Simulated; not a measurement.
Reactions of `[Cl][Zn][Cl]`.

Program: an electronic-structure code. Geometries: PBE0-D4/def2-TZVP. ΔE: electronic, gas phase. CCSD(T)/CBS adds triple-zeta CCSD(T) − MP2 to the extrapolated MP2 energy (def2 sets, frozen cores). This one scheme is used for every species. Functionals use def2-TZVPP. B3LYP here is the variant with VWN-RPA as its local correlation; programs differ in this. For Br, Ga, Ge outer-core shells are correlated without core-valence functions, which leaves a few kJ/mol of doubt a bond. Scalar relativity is left out up to krypton. Each species was taken in one conformer, which may not be the lowest.

```tsv
reaction	B3LYP-D4 (kcal/mol)	PBE-D4 (kcal/mol)	ωB97X-V (kcal/mol)	PBE0-D4 (kcal/mol)	CCSD(T)/CBS(def2) (kcal/mol)
`[Cl][Zn][Cl]` + `[SH][Ge][Br]` → `[Cl][Zn][Br]` + `[SH][Ge][Cl]`	-1.6	-1.3	-2.1	-1.6	-1.8
`[Cl][Zn][Cl]` + `[F][Ga]([F])[SH]` → `[F][Zn][Cl]` + `[F][Ga]([SH])[Cl]`	6.8	6.1	7.3	7.1	6.7
`[Cl][Zn][Cl]` + `O[SiH3]` → `[SiH3][O][Zn][Cl]` + HCl	17.1	17.4	17.3	18.6	17.1
`[Cl][Zn][Cl]` + CH₃SH → `C[S][Zn][Cl]` + HCl	10.1	8.4	11.5	10.0	10.9
`[Cl][Zn][Cl]` + `CNC` → `C[N](C)[Zn][Cl]` + HCl	29.1	27.5	30.1	30.1	30.2
`[Cl][Zn][Cl]` + `CCO` → `CC[O][Zn][Cl]` + HCl	23.3	22.6	24.2	25.1	24.2
`[Cl][Zn][Cl]` + H₂S → `[SH][Zn][Cl]` + HCl	7.8	6.2	8.5	7.2	8.2
`[Cl][Zn][Cl]` + `CS[SiH](N)F` → `C[S][Zn][Cl]` + `N[SiH](F)Cl`	0.7	0.3	1.6	1.1	1.5
`[Cl][Zn][Cl]` + CH₃OH → `C[O][Zn][Cl]` + HCl	23.8	23.0	24.6	25.5	24.9
`[Cl][Zn][Cl]` + H–F → `[F][Zn][Cl]` + HCl	14.7	14.4	14.6	16.7	16.0
```

Largest T1 diagnostic: 0.016, for `[F][Zn][Cl]`.

Wall times of runs on species here (2 to 11 atoms): PBE-D4/def2-TZVPP single point (23 runs), 0.2 to 4.1 s each; PBE0-D4/def2-TZVP vibrational analysis (22 runs), 1.2 s to 3.3 min each. They ran on 2 to 8 threads of various AMD EPYC, Arm Neoverse and Intel Xeon processors (where recorded). Some hosts were shared with other jobs. The program was a development build.
